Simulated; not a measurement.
The numbers below are computed, except where a source is named.
All-electron atom: Sb+ in [Kr] 4d10 5s2 5p2.

Level of theory: scalar-relativistic Kohn-Sham, r2SCAN, spin-unpolarised, spherical densities, finite nucleus; meta-GGA in the generalised Kohn-Sham scheme; Fermi nuclear charge, rms radius 4.6802 fm (a radial shooting solver on a logarithmic mesh with Libxc functionals).

Energy parts (hartree):
| part | energy |
|---|---|
| total | -6481.83149 |
| kinetic | 6779.28684 |
| electron-nucleus | -15660.30741 |
| Hartree | 2569.62160 |
| exchange-correlation | -170.43253 |

Orbitals (lengths in bohr, moments of r in powers of bohr; r(max) is where P^2 peaks; r(90%) holds 90 % of the orbital's charge):
| orbital | occ. | eigenvalue (hartree) | <1/r> | r(max) | r(90%) |
|---|---|---|---|---|---|
| 1s | 2 | -1116.024 | 54.32 | 0.01835 | 0.0511 |
| 2s | 2 | -170.6852 | 12.43 | 0.1036 | 0.189 |
| 2p | 6 | -153.1533 | 11.91 | 0.08307 | 0.174 |
| 3s | 2 | -33.95541 | 4.437 | 0.2995 | 0.485 |
| 3p | 6 | -28.20014 | 4.216 | 0.2931 | 0.493 |
| 3d | 10 | -19.43436 | 3.976 | 0.2447 | 0.480 |
| 4s | 2 | -5.92842 | 1.749 | 0.7236 | 1.14 |
| 4p | 6 | -4.15932 | 1.595 | 0.7630 | 1.25 |
| 4d | 10 | -1.57903 | 1.295 | 0.8462 | 1.58 |
| 5s | 2 | -0.77364 | 0.5928 | 1.885 | 3.19 |
| 5p | 2 | -0.44425 | 0.4793 | 2.248 | 3.93 |

The highest occupied level is 5p at -12.089 eV. The electron density at the nucleus is 2.15e+05 e/bohr^3 (large components only). For comparison, the ionisation energy in NIST's Atomic Spectra Database is 16.63 eV (measured). In exact Kohn-Sham theory the highest level is minus the ionisation energy, but local and semilocal functionals leave it too shallow, through self-interaction and a potential that decays too fast; potentials with the right tail come closer. The density falls to 0.001 e/bohr^3 at r = 4.27 bohr. Summed over all electrons, <r^2> = 47.87 bohr^2, which gives a Langevin (diamagnetic) susceptibility term of -37.9 x 10^-6 cm^3/mol.

Beside tabulated values, note that spin-unpolarised runs miss the spin-polarisation part of the exchange energy of open shells.

Run time: the run behind this took 0.14 s of wall time on one thread (processor not recorded).
